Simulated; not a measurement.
Neutral darmstadtium inside a hard spherical wall (all orbitals vanish at R), configuration held at [Rn] 5f14 6d9 7s1 and not refilled when levels cross. Calculated with a radial shooting solver on a logarithmic mesh with Libxc functionals: scalar-relativistic Kohn-Sham, PBE, spin-polarised, spherical densities, point nucleus; open shells are filled with parallel spins first (spin-orbit coupling, left out, can overturn this in heavy ions). Eigenvalues in eV for spin up, with the zero of energy where the potential of the charges vanishes at infinity; a dash marks a level that is unbound or too diffuse for the functional's potential to be trusted. A positive occupied level is held by the wall or, in an anion where self-interaction has pushed it up, behind a barrier. The pressure on the wall is -dE/dV.

R (bohr)  E (hartree)  kinetic (hartree)    e(5f)    e(6p)   e(7s)   e(6d)  e(7p, empty)  e(7d, empty)  pressure (GPa)
free      -44801.6875          59344.698  -55.616  -52.825  -8.555  -6.083             -             -               0
20        -44801.6875          59344.698  -55.616  -52.825  -8.555  -6.083             -             -        < 0.0001
10        -44801.6874          59344.699  -55.607  -52.817  -8.549  -6.076        -0.921         2.949         0.00250
7         -44801.6824          59344.744  -55.358  -52.575  -8.358  -5.863        -0.028         6.834           0.343
6         -44801.6663          59344.864  -54.845  -52.084  -7.947  -5.434         1.137        10.299            1.98
4         -44801.2586          59347.085  -48.997  -46.731  -2.247  -0.477        12.254        33.085             100
3         -44799.3246          59355.763  -35.988  -35.524  15.436  11.914        41.559        78.689            1130
2.5       -44795.3604          59372.625  -20.376  -22.064  43.858  29.201        84.264        136.34            4990
1.5       -44719.5978          59663.605   100.43   119.91  380.76  218.50        507.07        626.96          270000

Timing: 9 timed runs behind this took 0.39 to 0.48 s of wall time each (median 0.45 s), on one thread (processor not recorded).
